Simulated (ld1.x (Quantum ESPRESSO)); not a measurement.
# Pseudopotential generation for antimony: TM, PW91, fully relativistic.

- Element: Sb
- Generator: ld1.x (Quantum ESPRESSO) 7.5
- Type: norm-conserving Troullier–Martins (Kleinman–Bylander form)
- Functional: PW91
- Relativity: fully relativistic
- Frozen core: [Ar] 3d10
- Valence charge: 23
- Reference configuration: 4s2 4p6 4d10 5s2 5p3
- Partial waves: 4s (bound): rc 1.05 bohr; 4d (bound): rc 1.40 bohr; 4p (bound): rc 1.15 bohr
- Local potential: the p channel
- Core correction: Bessel-smoothed model core, default radius (core density twice the valence density)

Open shells are filled in proportion to 2j + 1 (rel_dist='average').

Occupied shells without a wave of their own: 5p, 5s. They enter only through the test configuration that unscreens the potential, and ld1.x also counts them in the model core charge.

All-electron outer shells of the reference configuration (PW91, scalar-relativistic, ld1.x):

```
shell  level (eV)  outermost node (bohr)  outermost maximum (bohr)
   3p     -750.58                   0.13                      0.29
   3d     -516.05                      –                      0.24
   4s     -148.86                   0.39                      0.73
   4p     -101.81                   0.39                      0.76
   4d      -33.54                   0.38                      0.84
   5s      -12.90                   0.95                      1.90
   5p       -4.88                   1.04                      2.32
```

Tests: 4s2 4p6 4d10 5s2 5p2; 4s2 4p6 4d10 5s2 5p1; 4s2 4p6 4d10 5s2 5p0; 4s2 4p6 4d9 5s2 5p4; 4s2 4p6 4d10 5s1 5p0; 4s2 4p6 4d10 5s0 5p5; 4s2 4p6 4d9 5s2 5p3. Which has the largest error in its energy relative to the reference configuration, and how large is it?

4s2 4p6 4d10 5s1 5p0, with -4890 meV (all-electron minus pseudo) on +93.40 eV.

A Bessel basis up to 400 Ry misses an occupied level by 4.74 Ry, so cutoffs and ghosts were not judged. The potential misses its own reference levels by up to 5.8 eV, so it is not fit for use. ld1.x takes every shell without a wave as core, so the model core holds the 5p, 5s electrons as well and exchange and correlation see them twice. This cancels in the reference configuration, but the file is broken for other ones, and its errors say nothing about a proper core correction.

Run time: the run behind this took 2.1 s on one thread (processor not recorded).
